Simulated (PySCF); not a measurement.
In(Cl)2(OH)(SH2) (Cl2H3InOS), SMILES S.[OH][In]([Cl])[Cl] (of its parts, which are bonded in the computed structure), neutral, multiplicity 1. Atoms are numbered in the order given.

```xyz
8

In     0.1361     0.2980     0.0225
Cl     1.5845     0.2818    -1.8370
Cl     0.9035    -0.5954     2.0753
O     -1.4184     1.5937     0.0913
H     -1.1754     2.5296     0.0997
S     -1.9887    -1.4119    -0.4168
H     -2.0070    -1.7392     0.8981
H     -2.6168    -0.2184    -0.2157
```
Charge 0, spin multiplicity 1.

The structure is a stationary point at B3LYP-D3(BJ)/def2-SVP. The structure was generated by enumeration; whether it is a known compound was not checked. The def2 effective core potentials stand for the cores of In; spin–orbit coupling is left out. Other conformers were not sampled.

Calculation: PySCF with ωB97X/def2-TZVP.

ESP charges are fitted to the potential on shells at 1.4 to 2.0 van der Waals radii. Atomic charges (e):

| atom | ESP fit | Mulliken |
|---|---|---|
| In1 | 0.74 | 0.89 |
| Cl2 | -0.30 | -0.36 |
| Cl3 | -0.33 | -0.38 |
| O4 | -0.84 | -0.71 |
| H5 | 0.45 | 0.33 |
| S6 | -0.12 | -0.23 |
| H7 | 0.17 | 0.21 |
| H8 | 0.22 | 0.25 |
